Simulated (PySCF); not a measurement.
Constitutional and geometric isomers with formula C2H2ClF. All species are isolated molecules in the gas phase. Strings in code marks are SMILES.

The HOMO–LUMO gap from two functionals at the same geometries (PBE0-D4/def2-TZVP), both in PySCF: PBE-D3(BJ)/def2-TZVP and B3LYP-D3(BJ)/def2-TZVP. B3LYP has the VWN-RPA correlation part, as in Gaussian. 

| species | PBE-D3(BJ)/def2-TZVP (eV) | B3LYP-D3(BJ)/def2-TZVP (eV) |
|---|---|---|
| `C=C(F)Cl` | 5.32 | 7.07 |
| `F/C=C/Cl` | 5.00 | 6.76 |
| `C(=C/Cl)/F` | 5.16 | 6.92 |

Over these rows, drawn at random from the members with no instability flagged (it was tested for open shells, ions and some series alone), PBE minus B3LYP-D3(BJ): mean -1.76 eV, from -1.77 eV to -1.75 eV.
